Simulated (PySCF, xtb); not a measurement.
In(H)2(Me)(SH2) (CH₇InS), SMILES S.[CH3][InH2] (of its parts, which are bonded in the computed structure), neutral, multiplicity 1.

GFN2-xTB (xtb 6.7.1) at its own geometry gives an orbital gap of 4.05 eV and a dipole moment of 4.03 D.

Geometry: PBE-D3(BJ)/def2-SVP. The def2 effective core potentials stand for the cores of In; spin–orbit coupling is left out.

Question: What does B3LYP/def2-TZVP (PySCF) give? (Estimate from the structure and the level; the computed values follow.)

Answer: gap 6.13 eV (levels -6.91 and -0.78 eV), dipole 2.83 D.
